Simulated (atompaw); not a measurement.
cadmium (Cd): PAW (atompaw) pseudisation with PBEsol, non-relativistic reference atom.

Cd (Z = 48), PAW, made with atompaw 4.2.0.5 (PBEsol, non-relativistic). Core [Kr] 4d10, reference 5s1.5 5p0 (charge +0.5). Waves: 5s (bound): rc 2.65 bohr; 5s channel at -0.35 Ry: rc 2.65 bohr; 5p (bound, empty): rc 2.55 bohr; 5p channel at 3.15 Ry: rc 2.65 bohr. Local part: bessel scheme, radius 2.05 bohr. Core correction: smooth core density matched at 2.50 bohr. Augmentation charge: sinc compensation charge, radius 2.50 bohr; PAW radius 2.65 bohr; waves and projectors: custom rrkj gramschmidtortho.

All-electron outer shells of the reference configuration (PBEsol, non-relativistic, ld1.x):

| shell | level (eV) | outermost node (bohr) | outermost maximum (bohr) |
| --- | --- | --- | --- |
| 5s | -8.72 | 1.10 | 2.38 |
| 5p | -4.10 | 1.21 | 3.05 |

Results:

| Property | Result |
| --- | --- |
| Cutoffs needed | 6 Ry and 6 Ry (the cutoffs (Ry, on a coarse ladder) from which the occupation-weighted sum of valence levels, in a spherical-Bessel basis at the reference potential, stays within 10 and 1 mRy of its value at 400 Ry) |
| Ghost test | no extra level below or beside the all-electron valence levels (s, p, d, f tested) (spherical-Bessel basis up to 400 Ry, 20 bohr box) |
| Lowest eigenvalue of the overlap operator | 0.37 (s channel) |
| Overlap eigenvalues printed by atompaw (projector basis) | 0.17, 0.309, 0.955, 5.69 |
| Share of each valence orbital outside the PAW sphere | 5s 52 %, 5p 77 % |

Generation and tests took about 0.46 s on one core of a shared server CPU.
